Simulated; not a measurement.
Consider the redistribution: `[F][Nb]([F])(=[S])[Cl]` + `CC([SiH3])=C=N` → `[CH3][Nb]([F])(=[S])[Cl]` + `N=C=C(F)[SiH3]`.

Program: an electronic-structure code. Geometries: PBE0-D4/def2-TZVP. ΔE: electronic, gas phase. CBS: MP2 limit from def2 TZ/QZ plus the TZ coupled-cluster correction, frozen cores. Functionals use def2-TZVPP. HSE06 is defined as in plane-wave codes. def2 core potentials past Kr. For Nb outer-core shells are correlated without core-valence functions, which leaves a few kJ/mol of doubt a bond. One conformer a species, not always the lowest.

```
         level  ΔE (kJ/mol)
     r2SCAN-D4        261.1
      HSE06-D4        254.5
          PBE0        254.4
         BHLYP        256.3
       LC-ωPBE        264.4
 HF/def2-TZVPP        256.3
MP2/def2-QZVPP        267.7
 MP2/CBS(def2)        267.4
```

Question: What does CCSD(T)/CBS give? (Estimate.)

Answer: The calculation gave: +253.0 kJ/mol. The listed levels differ from it by 8.1, 1.5, 1.4, 3.3, 11.4, 3.3, 14.7, 14.4 kJ/mol.

Question: What do rigid-rotor, harmonic-oscillator terms from PBE0-D4/def2-TZVP frequencies (298.15 K, 1 bar) make of the CCSD(T)/CBS value? (An estimate is asked.)

Answer: the program gave: ΔZPE = -8.7 kJ/mol, ΔH = +245.5 kJ/mol, ΔS = 7 J/(mol·K), ΔG = +243.5 kJ/mol.

Largest T1 diagnostic among the species: 0.023, so the coupled-cluster value is less sure than usual.

Leaving LDA and LC-ωPBE aside and taking each functional with its dispersion term where it has one, the values, not all of them listed here, spread over 8.5 kJ/mol, from PBE-D4 to PBE-QIDH. From BLYP to BHLYP (50 % exact exchange), in def2-TZVPP and without D4, ΔE moves by +5.2 kJ/mol.

CCSD(T)/CBS has its own doubt, a few kJ/mol and more with outer-core shells, so smaller differences from it don't rank the levels.

Wall times of runs on species here (5 to 12 atoms): LC-wPBE/def2-TZVPP single point (2 runs), 1.1 to 3.4 s each on 2 to 4 threads; HSE06-D4/def2-TZVPP single point, 5.5 s on 4 threads; MP2/def2-QZVPP single point (4 runs), 9 to 26 s each on 2 to 4 threads; CCSD(T)/def2-TZVPP single point (4 runs), 45 s to 4.5 min each on 2 to 4 threads. The processor was Arm Neoverse V1 (where recorded). Some hosts were shared, and the program was a development build.
